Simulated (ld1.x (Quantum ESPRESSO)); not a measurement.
protactinium (Pa), TM: configuration errors across variants

Pa (Z = 91), norm-conserving Troullier–Martins (Kleinman–Bylander form), made with ld1.x (Quantum ESPRESSO) 7.5 (PBE, fully relativistic). Core [Rn], reference 5f2 6d1 7s1.5 7p0 (charge +0.5). Waves: 7p (bound, empty): rc 3.20 bohr; 6d (bound): rc 2.95 bohr; 5f (bound): rc 1.75 bohr; 7s (bound): rc 3.25 bohr. Local part: the s channel. Core correction: none.

Open shells are filled in proportion to 2j + 1 (rel_dist='average').

All-electron excitation energies from the reference (eV): (1) 5f2 6d1 7s2 7p0 -2.679; (2) 5f2 6d1 7s1 7p0 3.918; (3) 5f2 6d1 7s0 7p0 15.742; (4) 5f3 6d0 7s1 7p0 4.415; (5) 5f1 6d2 7s2 7p0 -1.842; (6) 5f1 6d0 7s0 7p0 64.365; (7) 5f2 6d1 7s0 7p2 3.548.

1 further variants failed, have other tests or too few solved ones, and are left out.

A true bound ghost makes a file unfit for plane-wave use even where its test errors are small: the radial tests pick states by their node count and pass the ghost by.

Errors AE − PS in meV (a dash: test not solved or not reliable):

```csv
change,(1),(2),(3),(4),(5),(6),(7),bound ghosts
base,+1.6,+5.3,+151,-131,-19,-172,+53,"p1/2, p3/2"
wave 5f (bound): rc 1.75 bohr becomes 5f (bound): rc 1.46 bohr,+1.6,+5.3,+151,-149,-44,-193,+53,"p1/2, p3/2"
wave 5f (bound): rc 1.75 bohr becomes 5f (bound): rc 1.80 bohr,+1.6,+5.3,+151,-127,-13,-167,+53,"p1/2, p3/2"
wave 5f (bound): rc 1.75 bohr becomes 5f (bound): rc 1.96 bohr,+1.6,+5.3,+151,-110,+11,-146,+53,"p1/2, p3/2"
wave 5f (bound): rc 1.75 bohr becomes 5f (bound): rc 2.50 bohr,+1.6,+5.4,+152,+1.8,+169,+2.7,+54,"p1/2, p3/2"
```

(1) Give the same row for: wave 5f (bound): rc 1.75 bohr becomes 5f (bound): rc 2.24 bohr.

Results:

(1) +1.6, +5.4, +151, -55, +91, -74, +54; bound ghosts: p1/2, p3/2.

Cost: 6 timed runs behind this took 2.5 to 2.6 s of wall time each (median 2.6 s), on one thread (processor not recorded).
